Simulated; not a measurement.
The gradient vanishes at this geometry of H3Li3.

```xyz
6

Li     1.6091     0.0000     0.0000
H      0.9021     1.5625     0.0000
Li    -0.8045     1.3935     0.0000
H     -1.8042     0.0000     0.0000
Li    -0.8045    -1.3935     0.0000
H      0.9021    -1.5625     0.0000
```
Charge 0, spin multiplicity 1.

### Question
Minimum or saddle, according to PBE/def2-TZVP, restricted?

### Answer
Minimum. Modes (cm⁻¹): 257, 257, 330, 330, 404, 604, 917, 917, 981, 1221, 1234, 1235.
